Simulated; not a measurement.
Reaction (hydrogenolysis of the Sn–N bond): `[CH3][SnH]([CH3])[NH2]` + H₂ → `[CH3][SnH2][CH3]` + NH₃

Computed with an electronic-structure code on PBE0-D4/def2-TZVP structures; ΔE is electronic, products minus reactants. CCSD(T)/CBS is the MP2 limit (def2-TZVPP, def2-QZVPP) plus CCSD(T) − MP2 in def2-TZVPP, frozen cores. This one scheme is used for every species. DFT in def2-TZVPP. B3LYP here is the variant with VWN-RPA as its local correlation; programs differ in this. def2 core potentials past Kr. For Sn outer-core shells are correlated without core-valence functions, which leaves a few kJ/mol of doubt a bond. Each species was taken in one conformer, which may not be the lowest.

Task: Is it downhill or uphill in electronic energy at CCSD(T)/CBS, and by how much? (An estimate is asked.)

Result: The calculation gave: Downhill: ΔE = -19.7 kJ/mol.

Task: What do these levels give: LDA (SPW92), BLYP-D4, PBE0-D4, r2SCAN0-D4, ωB97M-V, B2PLYP, PBE0, B3LYP, RPA@PBE/def2-TZVPP, MP2/def2-QZVPP, SCS-MP2/def2-QZVPP, MP2/CBS(def2)? (An estimate is asked.)

Result: Computed: LDA (SPW92) -31.8, BLYP-D4 -19.5, PBE0-D4 -30.1, r2SCAN0-D4 -29.0, ωB97M-V -26.7, B2PLYP -26.5, PBE0 -34.3, B3LYP -32.6, RPA@PBE/def2-TZVPP -23.6, MP2/def2-QZVPP -14.2, SCS-MP2/def2-QZVPP -18.1, MP2/CBS(def2) -12.4 kJ/mol.

Largest T1 diagnostic among the species: 0.011.

From r2SCAN to r2SCAN0 (25 % exact exchange), in def2-TZVPP and without D4, ΔE moves by −5.5 kJ/mol. Leaving LDA and LC-ωPBE aside and taking each functional with its dispersion term where it has one, the values, not all of them listed here, spread over 15.6 kJ/mol, from B97M-V to BLYP-D4. At CCSD(T), def2-SVP lies −15.8 kJ/mol from the extrapolated value and def2-TZVPP −4.8 kJ/mol.

Wall times of runs on species here (2 to 13 atoms): BLYP-D4/def2-TZVPP single point (4 runs), 0.1 to 2.3 s each; LC-wPBE/def2-TZVPP single point (2 runs), 0.75 to 3 s each; PBE0-D4/def2-TZVP relaxation (4 runs), 0.15 to 27 s each; PBE0-D4/def2-TZVP vibrational analysis (4 runs), 0.15 s to 3.3 min each. They ran on 2 to 4 threads of various AMD EPYC, Arm Neoverse and Intel Xeon processors (where recorded). Some hosts were shared, so the times are rough. The program was a development build.
